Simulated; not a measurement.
Values are calculated unless marked as measured or tabulated.
Hs3+, 105 electrons, occupied as [Rn] 5f14 6d4 7f1 (not the ground configuration).

Level of theory: Dirac Kohn-Sham, PBE, spin-unpolarised, spherical densities, point nucleus; open shells fill j = l - 1/2 first (a radial shooting solver on a logarithmic mesh with Libxc functionals).

Energy parts (Ry):
part                        energy
total                  -85923.9080
kinetic                120020.8091
electron-nucleus      -235335.8980
Hartree                 30698.1786
exchange-correlation    -1306.9977

Orbitals (lengths in bohr, moments of r in powers of bohr):
| orbital | occ. | eigenvalue (Ry) | <r^2> | <1/r> |
|---|---|---|---|---|
| 1s1/2 | 2 | -12828.02 | 0.0001581 | 173.9 |
| 2s1/2 | 2 | -2562.803 | 0.002267 | 45.85 |
| 2p1/2 | 2 | -2479.802 | 0.001494 | 45.50 |
| 2p3/2 | 4 | -1828.085 | 0.002648 | 27.52 |
| 3s1/2 | 2 | -680.6976 | 0.01492 | 16.13 |
| 3p1/2 | 2 | -643.8113 | 0.01317 | 15.95 |
| 3p3/2 | 4 | -487.4713 | 0.01917 | 11.16 |
| 3d3/2 | 4 | -434.5741 | 0.01409 | 11.06 |
| 3d5/2 | 6 | -406.7848 | 0.01562 | 10.30 |
| 4s1/2 | 2 | -191.8608 | 0.06739 | 6.859 |
| 4p1/2 | 2 | -174.6711 | 0.06600 | 6.716 |
| 4p3/2 | 4 | -130.7966 | 0.09056 | 5.086 |
| 4d3/2 | 4 | -105.3664 | 0.08660 | 4.917 |
| 4d5/2 | 6 | -98.04876 | 0.09371 | 4.647 |
| 4f5/2 | 6 | -64.59825 | 0.08152 | 4.427 |
| 4f7/2 | 8 | -62.47991 | 0.08468 | 4.326 |
| 5s1/2 | 2 | -49.58883 | 0.2653 | 3.144 |
| 5p1/2 | 2 | -42.21826 | 0.2787 | 3.019 |
| 5p3/2 | 4 | -30.06344 | 0.3809 | 2.387 |
| 5d3/2 | 4 | -19.70342 | 0.4396 | 2.177 |
| 5d5/2 | 6 | -17.95841 | 0.4777 | 2.066 |
| 6s1/2 | 2 | -10.41643 | 1.166 | 1.357 |
| 6p1/2 | 2 | -7.95919 | 1.372 | 1.235 |
| 5f5/2 | 6 | -6.01505 | 0.7354 | 1.650 |
| 5f7/2 | 8 | -5.68448 | 0.7741 | 1.606 |
| 6p3/2 | 4 | -5.67153 | 2.012 | 0.9712 |
| 6d3/2 | 4 | -2.97630 | 3.381 | 0.7380 |
| 6d5/2 | 0 | -2.78588 | 3.738 | 0.6972 |
| 7f5/2 | 1 | -0.62281 | 55.88 | 0.1887 |
| 7f7/2 | 0 | -0.61875 | 56.49 | 0.1878 |

The highest occupied level is 7f5/2 at -8.474 eV. The configuration is held as typed, so some empty levels lie below it. Summed over all electrons, <r^2> = 103.4 bohr^2, which gives a Langevin (diamagnetic) susceptibility term of -81.9 x 10^-6 cm^3/mol.

Cost: the calculation behind this needed 0.23 s (wall time) on one thread (processor not recorded).
